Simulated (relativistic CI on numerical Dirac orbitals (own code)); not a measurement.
**Forbidden lines of Bh¹⁸⁺**

Method of calculation: Dirac-Coulomb-Breit CI, separate exchange-only KLI orbitals for each configuration, model QED (radiative potential, 1s self-energy scaled to tabulated hydrogen-like ionisation energies), unscaled Slater integrals (own radial code, finite nucleus).

CI space (outside the closed core [Xe] 4f14 5d10): 5f8.6s2.6p, 5f10.6s, 5f8.6s2.7s, 5f8.6s2.8s. The list is cut by size and lacks configurations that can hold low levels.

```csv
λ vac (Å),Lower,Upper,Type,A (s⁻¹),E lower (cm⁻¹),E upper (cm⁻¹)
1705.3,5f8.6s2.6p 6F°_11/2 [1],5f8.6s2.6p 6G°_9/2 [25],M1,1.33e+03,0.0,58640.7
1813.7,5f8.6s2.6p 6F°_11/2 [1],5f8.6s2.6p 4H°_13/2 [22],M1,6.33e+02,0.0,55136.2
2107.5,5f8.6s2.6p 6G°_13/2 [2],5f8.6s2.6p 4I°_11/2 [23],M1,1.58e+02,8539.9,55989.4
2146.1,5f8.6s2.6p 6G°_13/2 [2],5f8.6s2.6p 4H°_13/2 [22],M1,5.84e+02,8539.9,55136.2
2209.9,5f8.6s2.6p 4D°_7/2 [3],5f8.6s2.6p 6P°_7/2 [21],M1,5.57e+02,8691.4,53942.9
2441.6,5f8.6s2.6p 6F°_11/2 [1],5f8.6s2.6p 6F°_11/2 [13],M1,1.10e+03,0.0,40956.1
2533.6,5f8.6s2.6p 4F°_9/2 [4],5f8.6s2.6p 6P°_7/2 [21],M1,2.87e+02,14474.1,53942.9
2556.7,5f8.6s2.6p 4D°_7/2 [3],5f8.6s2.6p 8F°_7/2 [16],M1,7.22e+02,8691.4,47804.4
2566.5,5f8.6s2.6p 8F°_9/2 [5],5f8.6s2.6p 6G°_9/2 [25],M1,2.79e+02,19677.3,58640.7
2918.4,5f8.6s2.6p 8F°_9/2 [5],5f8.6s2.6p 6P°_7/2 [21],M1,9.01e+02,19677.3,53942.9
2975.1,5f8.6s2.6p 4F°_9/2 [4],5f8.6s2.6p 4I°_9/2 [17],M1,5.84e+02,14474.1,48086.6
3084.9,5f8.6s2.6p 6G°_13/2 [2],5f8.6s2.6p 6F°_11/2 [13],M1,4.78e+02,8539.9,40956.1
3191.6,5f8.6s2.6p 6G°_13/2 [2],5f8.6s2.6p 4L°_13/2 [12],M1,6.87e+02,8539.9,39872.2
3441.1,5f8.6s2.6p 6F°_11/2 [1],5f8.6s2.6p 6G°_11/2 [8],M1,2.34e+02,0.0,29060.1
3555.3,5f8.6s2.6p 8F°_9/2 [5],5f8.6s2.6p 8F°_7/2 [16],M1,6.24e+02,19677.3,47804.4
3776.2,5f8.6s2.6p 4F°_9/2 [4],5f8.6s2.6p 6F°_11/2 [13],M1,1.76e+02,14474.1,40956.1
4593.7,5f8.6s2.6p 4D°_7/2 [3],5f8.6s2.6p 6D°_5/2 [9],M1,3.19e+02,8691.4,30460.5
4873.2,5f8.6s2.6p 6G°_13/2 [2],5f8.6s2.6p 6G°_11/2 [8],M1,1.70e+02,8539.9,29060.1
5050.4,5f8.6s2.6p 4F°_9/2 [4],5f8.6s2.6p 8G°_7/2 [11],M1,3.28e+02,14474.1,34274.4
5082.0,5f8.6s2.6p 6F°_11/2 [1],5f8.6s2.6p 8F°_9/2 [5],M1,2.65e+02,0.0,19677.3
```

Terms are leading LS components. Brackets give the number of a level in order of energy, since labels repeat. The list gives strong lines, with weight on those to low levels, among the lowest 200 of 3055 levels, so that lines to higher ones, which can be the strongest, are missing. Levels whose partners in the same complex of configurations lie outside the list can be far off, and so can their lines. Rates are taken at the computed energies, electric ones in the length gauge.

At this charge energies of transitions that change n are usually good to better than 1 %, and those within a shell (Δn = 0) to a few per cent. Terms inside the open d or f shell come out 10 to 20 % too wide with unscaled integrals.

LS names give the leading component of a level, which can be under half, so a name can repeat, a term be missing and a line seem to break the LS rules.

Time and hardware: the calculation behind this took 3.6 s of wall time on one thread (processor not recorded).
